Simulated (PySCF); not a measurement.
Computed with PySCF with TPSSh-D3(BJ)/def2-TZVP // BP86-D3(BJ)/def2-SVP. Isolated molecules, 0 K electronic values unless said otherwise. One relaxed conformer stands for a flexible species; it need not be the lowest. 

Reference species: [Zr(formamidinato)(OH)3] (neutral, multiplicity 1).

```
Property               Value
-------------------  -------
HOMO–LUMO gap        5.32 eV
coordination number        6
```

Changed species: [Zr(formamidinato)(Cl)3] (X = Cl; the reference has X = OH).

Problem. Predict the effect on the HOMO–LUMO gap and coordination number.

Solution. the HOMO–LUMO gap falls by 0.88 eV, to 4.44 eV; the coordination number is nearly the same.
